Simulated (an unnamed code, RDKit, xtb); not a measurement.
System: C4H10O2, charge 0, multiplicity 1. SMILES: COC(C)OC

Atoms: C1, C2, O3, C4, O5, C6, H7, H8, H9, H10, H11, H12, H13, H14, H15, H16. Bonds: C1-C2, C1-H7, C1-H8, C1-H9, C2-O3, C2-O5, C2-H10, O3-C4, C4-H11, C4-H12, C4-H13, O5-C6, C6-H14, C6-H15, C6-H16.

Optimised bond lengths (Å) and angles (degrees) at several levels: GFN-FF with xtb; UFF with RDKit; GFN1-xTB with xtb; GFN2-xTB with xtb; SVWN5/def2-TZVP with the unnamed code; PBE/def2-TZVP with the unnamed code; r2SCAN/def2-TZVP with the unnamed code.

| coordinate | GFN-FF | UFF | GFN1-xTB | GFN2-xTB | SVWN5/def2-TZVP | PBE/def2-TZVP | r2SCAN/def2-TZVP |
|---|---|---|---|---|---|---|---|
| C1-C2 | 1.521 | (withheld) | 1.528 | 1.527 | 1.496 | 1.518 | 1.511 |
| C1-H7 | 1.089 | (withheld) | 1.088 | 1.086 | 1.101 | 1.099 | 1.091 |
| C2-O3 | 1.428 | (withheld) | 1.421 | 1.415 | 1.408 | 1.433 | 1.423 |
| C2-O5 | 1.425 | (withheld) | 1.399 | 1.389 | 1.375 | 1.398 | 1.390 |
| C2-H10 | 1.101 | (withheld) | 1.114 | 1.115 | 1.125 | 1.117 | 1.110 |
| O3-C4 | 1.408 | (withheld) | 1.408 | 1.402 | 1.393 | 1.418 | 1.412 |
| C4-H11 | 1.090 | (withheld) | 1.099 | 1.096 | 1.110 | 1.106 | 1.098 |
| C4-H12 | 1.091 | (withheld) | 1.100 | 1.098 | 1.111 | 1.107 | 1.100 |
| C2-C1-H7 | 112.3 | (withheld) | 110.1 | 110.7 | 110.6 | 110.6 | 110.6 |
| C2-C1-H8 | 110.7 | (withheld) | 109.5 | 109.0 | 110.6 | 110.4 | 110.3 |

Fill in the missing entries.


- C1-C2, UFF: 1.526
- C1-H7, UFF: 1.110
- C2-O3, UFF: 1.420
- C2-O5, UFF: 1.414
- C2-H10, UFF: 1.122
- O3-C4, UFF: 1.411
- C4-H11, UFF: 1.113
- C4-H12, UFF: 1.112
- C2-C1-H7, UFF: 110.2
- C2-C1-H8, UFF: 109.9
